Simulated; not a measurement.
Born–Oppenheimer molecular dynamics of C2H9BFNOSi (16 atoms, charge 0, multiplicity 1). It starts from a relaxed structure.

Level of theory: RKS PBE/STO-3G.

| Property | Result |
| --- | --- |
| ensemble | NVT, Nosé–Hoover chain |
| time step | 0.5 fs |
| steps asked | 296 |
| set temperature | 400 K |
| thermostat | time constant 100 fs, chain length 3 (defaults) |
| masses | H 3.016 u |
| seed | 874876 |

Frames 0.5 fs apart, positions in Å, forces in eV/Å.

Velocities at 80 fs (Å/ps):

```
C 0.98 0.12 -5.49
O 0.82 -4.24 5.71
Si 1.50 -1.99 0.14
C -7.34 3.05 0.67
N 1.00 3.14 -2.64
B 4.37 0.27 0.01
F 0.59 1.66 1.58
H 8.52 6.30 4.85
H -9.87 -7.09 -4.32
H 0.90 0.14 -6.52
H 16.39 3.38 0.74
H -4.89 -7.02 12.20
H -10.97 -3.48 -5.74
H -1.37 -8.12 1.94
H -20.02 4.28 -1.95
H 4.29 13.97 -11.32
```

```xyz
16
Properties=species:S:1:pos:R:3:forces:R:3 time_fs=80 energy_less_start_eV=0.408 T=237
C 0.534 -2.572 -1.173 0.47 0.87 -0.85
O -0.381 -1.612 -0.572 -0.54 0.86 1.18
Si 0.386 -0.727 0.758 -1.38 -1.21 0.24
C -0.673 0.865 1.037 1.09 -1.38 -1.70
N -0.786 1.696 -0.208 0.88 1.28 0.01
B -0.207 3.029 -0.251 -1.03 -0.57 -1.04
F 0.218 3.591 0.870 0.25 0.13 0.48
H -0.103 -3.422 -1.522 0.42 -0.18 0.00
H 1.008 -2.073 -2.083 -0.11 -0.65 0.28
H 1.392 -2.923 -0.544 -0.28 -0.31 0.05
H 0.370 -1.592 1.989 0.01 0.58 -0.58
H 1.742 -0.539 0.379 1.10 0.53 -0.08
H -1.636 0.540 1.391 -1.49 -0.36 0.34
H -0.248 1.469 1.822 0.62 0.88 0.76
H -0.972 1.167 -1.105 -0.10 0.06 0.46
H -0.232 3.657 -1.283 0.11 -0.52 0.45
16
Properties=species:S:1:pos:R:3:forces:R:3 time_fs=80.5 energy_less_start_eV=0.410 T=237
C 0.535 -2.572 -1.176 0.51 0.94 -0.63
O -0.381 -1.614 -0.569 -0.53 0.84 1.13
Si 0.387 -0.729 0.758 -1.50 -1.16 0.28
C -0.676 0.866 1.037 1.06 -1.50 -1.76
N -0.785 1.698 -0.209 0.85 1.22 0.03
B -0.205 3.029 -0.251 -1.04 -0.42 -1.19
F 0.218 3.592 0.870 0.25 0.11 0.45
H -0.099 -3.419 -1.519 0.28 -0.35 -0.07
H 1.003 -2.076 -2.085 -0.05 -0.56 0.19
H 1.392 -2.923 -0.547 -0.26 -0.30 0.04
H 0.379 -1.590 1.989 -0.02 0.56 -0.56
H 1.740 -0.542 0.386 1.21 0.56 -0.13
H -1.642 0.538 1.388 -1.39 -0.32 0.31
H -0.249 1.465 1.823 0.60 0.92 0.79
H -0.982 1.169 -1.106 -0.07 0.09 0.50
H -0.230 3.664 -1.289 0.11 -0.63 0.62
16
Properties=species:S:1:pos:R:3:forces:R:3 time_fs=81 energy_less_start_eV=0.408 T=238
C 0.535 -2.572 -1.179 0.53 1.01 -0.40
O -0.381 -1.616 -0.566 -0.52 0.82 1.06
Si 0.388 -0.730 0.758 -1.58 -1.09 0.30
C -0.680 0.867 1.037 0.99 -1.59 -1.74
N -0.784 1.700 -0.210 0.82 1.14 0.04
B -0.203 3.029 -0.251 -1.02 -0.26 -1.30
F 0.218 3.593 0.871 0.24 0.08 0.41
H -0.094 -3.416 -1.517 0.15 -0.51 -0.14
H 0.998 -2.081 -2.087 0.02 -0.46 0.08
H 1.392 -2.924 -0.550 -0.24 -0.29 0.03
H 0.387 -1.588 1.989 -0.05 0.53 -0.52
H 1.739 -0.545 0.392 1.30 0.59 -0.17
H -1.649 0.536 1.385 -1.24 -0.25 0.27
H -0.249 1.462 1.825 0.57 0.91 0.77
H -0.992 1.171 -1.106 -0.05 0.12 0.54
H -0.228 3.670 -1.294 0.11 -0.73 0.77
16
Properties=species:S:1:pos:R:3:forces:R:3 time_fs=81.5 energy_less_start_eV=0.403 T=242
C 0.536 -2.571 -1.182 0.53 1.05 -0.16
O -0.380 -1.618 -0.563 -0.51 0.78 0.99
Si 0.388 -0.731 0.759 -1.63 -1.02 0.30
C -0.683 0.868 1.036 0.89 -1.64 -1.65
N -0.783 1.702 -0.212 0.78 1.03 0.05
B -0.202 3.029 -0.252 -1.00 -0.09 -1.36
F 0.219 3.594 0.872 0.23 0.04 0.35
H -0.089 -3.414 -1.514 0.01 -0.66 -0.20
H 0.993 -2.085 -2.089 0.09 -0.35 -0.05
H 1.392 -2.924 -0.554 -0.21 -0.27 0.02
H 0.395 -1.585 1.988 -0.08 0.49 -0.46
H 1.739 -0.548 0.397 1.35 0.61 -0.21
H -1.657 0.533 1.383 -1.05 -0.17 0.21
H -0.248 1.460 1.827 0.50 0.88 0.71
H -1.003 1.173 -1.106 -0.02 0.15 0.57
H -0.226 3.676 -1.298 0.12 -0.82 0.89
16
Properties=species:S:1:pos:R:3:forces:R:3 time_fs=82 energy_less_start_eV=0.396 T=247
C 0.537 -2.570 -1.185 0.52 1.06 0.09
O -0.380 -1.619 -0.560 -0.49 0.73 0.91
Si 0.388 -0.732 0.759 -1.63 -0.93 0.29
C -0.686 0.868 1.035 0.79 -1.66 -1.51
N -0.782 1.704 -0.213 0.73 0.92 0.07
B -0.200 3.029 -0.253 -0.96 0.07 -1.38
F 0.219 3.595 0.873 0.21 0.00 0.28
H -0.084 -3.412 -1.512 -0.11 -0.79 -0.26
H 0.988 -2.090 -2.091 0.17 -0.24 -0.18
H 1.392 -2.925 -0.557 -0.18 -0.25 0.01
H 0.403 -1.582 1.987 -0.11 0.45 -0.40
H 1.740 -0.550 0.403 1.36 0.62 -0.23
H -1.666 0.531 1.381 -0.82 -0.09 0.14
H -0.247 1.458 1.831 0.42 0.81 0.60
H -1.013 1.176 -1.106 0.01 0.18 0.59
H -0.223 3.681 -1.302 0.11 -0.89 0.98
16
Properties=species:S:1:pos:R:3:forces:R:3 time_fs=82.5 energy_less_start_eV=0.386 T=253
C 0.538 -2.569 -1.188 0.47 1.05 0.34
O -0.380 -1.621 -0.556 -0.47 0.68 0.82
Si 0.389 -0.734 0.759 -1.59 -0.83 0.26
C -0.689 0.868 1.034 0.67 -1.65 -1.33
N -0.781 1.706 -0.214 0.68 0.79 0.10
B -0.199 3.029 -0.254 -0.91 0.23 -1.35
F 0.220 3.596 0.874 0.19 -0.04 0.19
H -0.080 -3.411 -1.510 -0.22 -0.90 -0.30
H 0.983 -2.095 -2.093 0.25 -0.12 -0.32
H 1.391 -2.926 -0.560 -0.15 -0.23 0.00
H 0.411 -1.578 1.986 -0.14 0.39 -0.33
H 1.742 -0.551 0.409 1.34 0.63 -0.25
H -1.676 0.528 1.379 -0.57 0.01 0.06
H -0.246 1.457 1.834 0.31 0.71 0.47
H -1.023 1.179 -1.105 0.03 0.21 0.60
H -0.221 3.685 -1.305 0.11 -0.94 1.05
16
Properties=species:S:1:pos:R:3:forces:R:3 time_fs=83 energy_less_start_eV=0.376 T=260
C 0.539 -2.568 -1.191 0.41 1.01 0.57
O -0.380 -1.623 -0.552 -0.44 0.62 0.72
Si 0.389 -0.735 0.759 -1.51 -0.72 0.21
C -0.692 0.868 1.033 0.56 -1.61 -1.10
N -0.780 1.709 -0.216 0.62 0.66 0.13
B -0.198 3.029 -0.256 -0.84 0.39 -1.29
F 0.220 3.597 0.875 0.16 -0.09 0.09
H -0.075 -3.410 -1.509 -0.31 -0.98 -0.34
H 0.979 -2.101 -2.095 0.32 0.01 -0.45
H 1.391 -2.927 -0.563 -0.12 -0.21 0.00
H 0.419 -1.574 1.984 -0.17 0.34 -0.25
H 1.745 -0.552 0.414 1.28 0.63 -0.26
H -1.686 0.526 1.377 -0.32 0.11 -0.02
H -0.245 1.457 1.838 0.20 0.59 0.30
H -1.033 1.181 -1.103 0.05 0.23 0.60
H -0.218 3.689 -1.307 0.11 -0.98 1.09
16
Properties=species:S:1:pos:R:3:forces:R:3 time_fs=83.5 energy_less_start_eV=0.366 T=266
C 0.540 -2.567 -1.194 0.31 0.94 0.79
O -0.380 -1.624 -0.548 -0.41 0.56 0.61
Si 0.388 -0.737 0.759 -1.39 -0.59 0.16
C -0.694 0.868 1.031 0.46 -1.54 -0.86
N -0.779 1.712 -0.217 0.57 0.51 0.16
B -0.197 3.029 -0.258 -0.77 0.54 -1.18
F 0.221 3.598 0.876 0.13 -0.15 -0.02
H -0.071 -3.410 -1.507 -0.38 -1.03 -0.36
H 0.974 -2.106 -2.098 0.40 0.13 -0.58
H 1.390 -2.928 -0.566 -0.08 -0.18 -0.01
H 0.427 -1.570 1.982 -0.20 0.28 -0.16
H 1.750 -0.552 0.419 1.19 0.63 -0.26
H -1.697 0.523 1.375 -0.06 0.21 -0.10
H -0.243 1.457 1.842 0.07 0.46 0.12
H -1.044 1.184 -1.101 0.07 0.25 0.59
H -0.215 3.692 -1.308 0.10 -1.00 1.10
16
Properties=species:S:1:pos:R:3:forces:R:3 time_fs=84 energy_less_start_eV=0.357 T=272
C 0.541 -2.565 -1.197 0.19 0.83 0.97
O -0.380 -1.625 -0.544 -0.38 0.49 0.50
Si 0.388 -0.738 0.760 -1.24 -0.46 0.09
C -0.697 0.867 1.029 0.37 -1.45 -0.61
N -0.777 1.714 -0.218 0.51 0.37 0.20
B -0.197 3.029 -0.260 -0.70 0.67 -1.04
F 0.221 3.598 0.877 0.10 -0.20 -0.13
H -0.067 -3.412 -1.506 -0.42 -1.04 -0.36
H 0.970 -2.111 -2.101 0.46 0.24 -0.70
H 1.390 -2.930 -0.570 -0.04 -0.15 -0.01
H 0.434 -1.566 1.980 -0.23 0.21 -0.07
H 1.755 -0.552 0.424 1.06 0.62 -0.25
H -1.707 0.521 1.373 0.19 0.30 -0.18
H -0.241 1.458 1.847 -0.06 0.32 -0.07
H -1.054 1.187 -1.099 0.09 0.26 0.56
H -0.212 3.694 -1.308 0.09 -1.00 1.09
16
Properties=species:S:1:pos:R:3:forces:R:3 time_fs=84.5 energy_less_start_eV=0.350 T=277
C 0.542 -2.563 -1.199 0.06 0.70 1.12
O -0.381 -1.627 -0.540 -0.34 0.41 0.38
Si 0.388 -0.740 0.760 -1.05 -0.32 0.01
C -0.699 0.866 1.027 0.29 -1.34 -0.36
N -0.776 1.717 -0.219 0.45 0.22 0.25
B -0.196 3.029 -0.262 -0.61 0.79 -0.86
F 0.222 3.599 0.878 0.06 -0.26 -0.25
H -0.063 -3.413 -1.505 -0.44 -1.00 -0.35
H 0.966 -2.116 -2.105 0.51 0.34 -0.79
H 1.389 -2.931 -0.573 0.00 -0.12 0.00
H 0.442 -1.561 1.978 -0.26 0.14 0.03
H 1.761 -0.552 0.429 0.91 0.60 -0.24
H -1.718 0.519 1.371 0.42 0.38 -0.25
H -0.240 1.458 1.851 -0.19 0.17 -0.26
H -1.064 1.191 -1.096 0.10 0.27 0.52
H -0.209 3.695 -1.308 0.08 -0.99 1.05
16
Properties=species:S:1:pos:R:3:forces:R:3 time_fs=85 energy_less_start_eV=0.345 T=280
C 0.544 -2.562 -1.202 -0.09 0.54 1.22
O -0.381 -1.628 -0.536 -0.30 0.34 0.26
Si 0.387 -0.742 0.760 -0.85 -0.17 -0.07
C -0.701 0.864 1.025 0.23 -1.22 -0.12
N -0.774 1.720 -0.221 0.39 0.07 0.30
B -0.196 3.030 -0.265 -0.53 0.89 -0.66
F 0.222 3.600 0.879 0.03 -0.31 -0.37
H -0.060 -3.416 -1.505 -0.43 -0.94 -0.33
H 0.963 -2.121 -2.109 0.55 0.43 -0.86
H 1.388 -2.933 -0.576 0.05 -0.09 0.01
H 0.449 -1.557 1.976 -0.28 0.07 0.13
H 1.768 -0.551 0.433 0.74 0.59 -0.23
H -1.728 0.517 1.368 0.64 0.45 -0.31
H -0.238 1.459 1.855 -0.32 0.03 -0.44
H -1.074 1.194 -1.093 0.11 0.27 0.47
H -0.206 3.696 -1.306 0.07 -0.96 0.98
16
Properties=species:S:1:pos:R:3:forces:R:3 time_fs=85.5 energy_less_start_eV=0.343 T=282
C 0.545 -2.559 -1.204 -0.25 0.37 1.27
O -0.381 -1.629 -0.532 -0.27 0.25 0.14
Si 0.387 -0.743 0.760 -0.63 -0.02 -0.15
C -0.704 0.862 1.023 0.18 -1.08 0.10
N -0.772 1.723 -0.222 0.33 -0.08 0.36
B -0.196 3.030 -0.268 -0.44 0.96 -0.42
F 0.223 3.601 0.880 0.00 -0.36 -0.48
H -0.057 -3.420 -1.504 -0.40 -0.83 -0.30
H 0.960 -2.125 -2.114 0.57 0.50 -0.89
H 1.387 -2.935 -0.579 0.09 -0.06 0.02
H 0.457 -1.552 1.974 -0.31 0.00 0.23
H 1.775 -0.549 0.438 0.56 0.56 -0.21
H -1.737 0.516 1.366 0.82 0.52 -0.36
H -0.237 1.460 1.859 -0.43 -0.10 -0.61
H -1.084 1.198 -1.089 0.12 0.27 0.41
H -0.203 3.695 -1.304 0.06 -0.91 0.89
```

Of the whole run (148 fs, mean temperature of the second half 260 K): The conserved energy stayed within 0.12 meV per atom of its start (net change 0.088 meV per atom), so the integration is sound. The mean temperature of the second half is 35 % below the set value. A run of 0.15 ps of so small a system gives no equilibrium averages. Limits of this set-up: minimal basis.

The run took 7.8 min on 1 thread of Intel(R) Xeon(R) 6975P-C (Granite Rapids), with other jobs on the host, peak memory 0.11 GiB.
